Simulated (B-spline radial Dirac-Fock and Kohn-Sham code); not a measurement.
Electron momentum distribution of Sg²⁹⁺: Compton profiles

System: seaborgium as Sg²⁹⁺, configuration [Xe] 4f14 5d9 (predicted ground configuration).

Calculated with a radial atomic solver, using the impulse approximation on Dirac-Fock orbitals of the configuration average with a finite nucleus. pz is in atomic units of momentum; subshell profiles are per electron, for a selection of subshells; open shells are spread over both j values by their weights.

```
 pz   J total   J 3p3/2   J 4d3/2   J 4f5/2   J 5d5/2
  0     4.004    0.0317    0.0466    0.0361    0.0952
0.4     3.994    0.0317    0.0466    0.0361    0.0952
0.5     3.988    0.0317    0.0466    0.0361    0.0952
0.6     3.981    0.0317    0.0466    0.0361    0.0952
0.8     3.964    0.0317    0.0466    0.0361    0.0952
  1     3.940    0.0317    0.0466    0.0361    0.0952
1.2     3.911    0.0317    0.0466    0.0361    0.0951
1.4     3.875    0.0317    0.0465    0.0361    0.0950
1.6     3.833    0.0317    0.0465    0.0361    0.0947
1.8     3.783    0.0317    0.0465    0.0361    0.0942
  2     3.726    0.0316    0.0465    0.0361    0.0935
2.5     3.552    0.0316    0.0465    0.0361    0.0900
  3     3.337    0.0316    0.0464    0.0361    0.0834
  4     2.843    0.0313    0.0457    0.0360    0.0618
  5     2.384    0.0309    0.0440    0.0357    0.0367
  7     1.795    0.0290    0.0368    0.0339   0.00966
 10     1.260    0.0239    0.0203    0.0268   0.00668
 15    0.6597    0.0127   0.00425    0.0124   0.00194
 20    0.3860   0.00505   0.00210   0.00454  0.000587
 30    0.1630   0.00145   0.00154  0.000541  0.000432
 40   0.08120   0.00135  0.000615  7.46e-05  0.000163
 60   0.02752  0.000585  7.52e-05  2.71e-06  1.69e-05
100  0.007046  6.10e-05  2.48e-06    < 1e-6    < 1e-6
```

J(0) = 4.004. The 5d5/2 subshell gives the largest part, 13 %.

Mean momentum ⟨p⟩ by subshell (a.u.): 1s1/2 152, 2s1/2 53.6, 2p1/2 68.5, 2p3/2 48.9, 3s1/2 25.6, 3p1/2 30.4, 3p3/2 24.5, 3d3/2 29.4, 3d5/2 28.0, 4s1/2 13.9, 4p1/2 15.6, 4p3/2 13.3, 4d3/2 15.1, 4d5/2 14.5, 4f5/2 16.1, 4f7/2 15.9, 5s1/2 7.71, 5p1/2 8.39, 5p3/2 7.45, 5d3/2 8.04, 5d5/2 7.79.
